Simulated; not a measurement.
Series SnMe3X: PBE0-D4/def2-SVP single points on relaxed structures, gas phase. Core potentials for Sn, no spin–orbit coupling. Binding counts from free atoms in the multiplicity of their measured ground term, without zero-point energy. The structures are stationary points that may keep the symmetry of their start.

```json
{"species": "Sn(SH)Me3 (C3H10SSn)", "atoms": "15", "state": "singlet", "geometry": "PBE-D4/def2-SVP", "HOMO (eV)": "-6.62", "LUMO (eV)": "0.37", "gap (eV)": "6.99", "binding per atom (eV)": "3.61", "point group (within 0.1 Å)": "–"}
{"species": "Sn(NH2)Me3 (C3H11NSn)", "atoms": "16", "state": "singlet", "geometry": "PBE0-D4/def2-SVP", "HOMO (eV)": "-6.47", "LUMO (eV)": "0.89", "gap (eV)": "7.36", "binding per atom (eV)": "3.63", "point group (within 0.1 Å)": "–"}
{"species": "Sn(OAc)Me3 (C5H12O2Sn)", "atoms": "20", "state": "singlet", "geometry": "r2SCAN-D4/def2-SVP", "HOMO (eV)": "-7.40", "LUMO (eV)": "0.71", "gap (eV)": "8.11", "binding per atom (eV)": "4.08", "point group (within 0.1 Å)": "–"}
{"species": "Sn(NMe2)Me3 (C5H15NSn)", "atoms": "22", "state": "singlet", "geometry": "PBE0-D4/def2-SVP", "HOMO (eV)": "-5.46", "LUMO (eV)": "0.95", "gap (eV)": "6.41", "binding per atom (eV)": "3.80", "point group (within 0.1 Å)": "–"}
{"species": "SnMe3(OiPr) (C6H16OSn)", "atoms": "24", "state": "singlet", "geometry": "r2SCAN-D4/def2-SVP", "HOMO (eV)": "-6.79", "LUMO (eV)": "0.76", "gap (eV)": "7.55", "binding per atom (eV)": "3.93", "point group (within 0.1 Å)": "–"}
{"species": "Sn(tBu)Me3 (C7H18Sn)", "atoms": "26", "state": "singlet", "geometry": "PBE-D4/def2-SVP", "HOMO (eV)": "-6.62", "LUMO (eV)": "0.92", "gap (eV)": "7.54", "binding per atom (eV)": "3.94", "point group (within 0.1 Å)": "C3"}
```

The gap (eV) runs from 6.41 (Sn(NMe2)Me3) to 8.11 (Sn(OAc)Me3).

Cost: 18 of the runs behind this (inputs of 15 to 26 atoms) took 1.5 to 94 s of wall time each (median 8 s), on 2 to 4 threads of various AMD EPYC, Arm Neoverse and Intel Xeon processors, plus one NVIDIA H100 GPU for 9 of the runs. The hosts and some GPUs were shared, and the program was a development build.
